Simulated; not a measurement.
Neutral meitnerium inside a hard spherical wall (all orbitals vanish at R), configuration held at [Rn] 5f14 6d7 7s2 and not refilled when levels cross. Calculated with a radial shooting solver on a logarithmic mesh with Libxc functionals: scalar-relativistic Kohn-Sham, PBE, spin-unpolarised, spherical densities, point nucleus. Eigenvalues in eV, with the zero of energy where the potential of the charges vanishes at infinity; a dash marks a level that is unbound or too diffuse for the functional's potential to be trusted. A positive occupied level is held by the wall or, in an anion where self-interaction has pushed it up, behind a barrier. The pressure on the wall is -dE/dV.

R (bohr)  E (hartree)  kinetic (hartree)    e(6p)    e(5f)   e(7s)   e(6d)  e(7p, empty)  e(7d, empty)  pressure (GPa)
free      -43702.2753          57368.238  -50.531  -49.887  -8.193  -5.848             -             -               0
12        -43702.2753          57368.239  -50.530  -49.886  -8.192  -5.848        -0.980         2.098        0.000110
10        -43702.2753          57368.240  -50.523  -49.879  -8.187  -5.841        -0.881         2.984         0.00277
7         -43702.2692          57368.299  -50.259  -49.606  -7.972  -5.607         0.052         6.930           0.420
6         -43702.2494          57368.456  -49.714  -49.038  -7.502  -5.124         1.283        10.472            2.43
4         -43701.7618          57371.187  -43.969  -42.784  -1.241   0.270        13.042        33.956             118
3.5       -43701.1233          57374.235  -39.697  -37.927   4.828   4.765        23.282        50.749             366
2.5       -43695.0657          57400.566  -18.673  -13.717  47.422  31.189        87.678        139.67            5590
2         -43679.9713          57461.921   14.533   19.958  128.73  76.481        196.14        272.38           32200
1.5       -43613.7641          57707.277   127.80   107.85  394.89  226.33        519.21        638.15          284000

Time and hardware: 10 timed runs behind this needed 0.21 to 0.25 s of wall time each (median 0.23 s), on one thread (processor not recorded).
